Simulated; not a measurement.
Am2+, 93 electrons, occupied as [Rn] 5f7.

Calculated with a radial shooting solver on a logarithmic mesh with Libxc functionals: scalar-relativistic Kohn-Sham, LDA (Slater exchange, Perdew-Wang correlation), spin-polarised, spherical densities, finite nucleus; open shells are filled with parallel spins first (spin-orbit coupling, left out, can overturn this in heavy ions); Fermi nuclear charge, rms radius 5.9048 fm.

Energy parts (hartree):
part                       energy
total                 -30350.7920
kinetic                36125.8976
electron-nucleus      -77202.8250
Hartree                11211.5715
exchange-correlation    -485.4360

Orbitals (lengths in bohr, moments of r in powers of bohr; <r^-3> diverges for s and p1/2):
orbital  occ.  eigenvalue (hartree)  <r^-3>       <r^4>      <r^2>   <1/r>
1s up       1             -4605.475       -   1.653e-07  0.0002392   129.8
1s down     1             -4605.475       -   1.653e-07  0.0002392   129.8
2s up       1             -872.3259       -  0.00002227   0.003558   30.64
2s down     1             -872.3245       -  0.00002227   0.003558   30.64
2p up       3             -717.2790   54460  0.00002090   0.003232   25.16
2p down     3             -717.2777   54460  0.00002090   0.003232   25.16
3s up       1             -222.8635       -   0.0007840    0.02279   11.27
3s down     1             -222.8375       -   0.0007839    0.02279   11.27
3p up       3             -180.1380   13370   0.0009562    0.02473   9.734
3p down     3             -180.1110   13380   0.0009561    0.02472   9.735
3d up       5             -144.6960    1444   0.0007410    0.02064   8.999
3d down     5             -144.6743    1444   0.0007408    0.02064   8.999
4s up       1             -58.13770       -     0.01559     0.1045   4.931
4s down     1             -58.11837       -     0.01559     0.1045   4.930
4p up       3             -44.18832    3579     0.02197     0.1229   4.303
4p down     3             -44.17042    3579     0.02196     0.1229   4.302
4d up       5             -30.73333   354.3     0.02732     0.1335   3.887
4d down     5             -30.71369   354.3     0.02728     0.1335   3.887
4f up       7             -16.69618   80.32     0.02984     0.1301   3.548
4f down     7             -16.66865   80.33     0.02972     0.1300   3.548
5s up       1             -13.47178       -      0.2696     0.4389   2.250
5s down     1             -13.38467       -      0.2671     0.4369   2.257
5p up       3              -9.08142   880.5      0.4499     0.5616   1.931
5p down     3              -8.97157   888.4      0.4451     0.5585   1.938
5d up       5              -4.62583   71.63      0.9067     0.7748   1.608
5d down     5              -4.49504   72.43      0.8998     0.7707   1.615
5f up       7              -0.64256   7.379       9.806      2.106   1.028
5f down     0              -0.51505   7.032       13.84      2.381  0.9985
6s up       1              -2.42140       -       6.538      2.132  0.9568
6s down     1              -2.29288       -       6.853      2.175  0.9464
6p up       3              -1.38468   137.8       16.52      3.326  0.7509
6p down     3              -1.28688   129.6       18.17      3.469  0.7337
6d up       0              -0.50769   5.345       109.0      8.173  0.4714
6d down     0              -0.46242   4.528       136.0      9.071  0.4460
6f up       0              -0.14449  0.1505        5379      58.37  0.1710
6f down     0              -0.14054  0.1649        6284      63.57  0.1651
7s up       0              -0.55660       -       224.1      12.51  0.3751
7s down     0              -0.52917       -       251.3      13.23  0.3643
7p up       0              -0.35972   20.16       643.7      21.09  0.2894
7p down     0              -0.34348   18.68       735.9      22.54  0.2800

The highest occupied level is 5f up at -17.485 eV. For comparison, the ionisation energy in NIST's Atomic Spectra Database is 21.7 eV (semi-empirical). In exact Kohn-Sham theory the highest level is minus the ionisation energy, but local and semilocal functionals leave it too shallow, through self-interaction and a potential that decays too fast; potentials with the right tail come closer.

Timing: the calculation behind this took 0.4 s of wall time on one thread (processor not recorded).
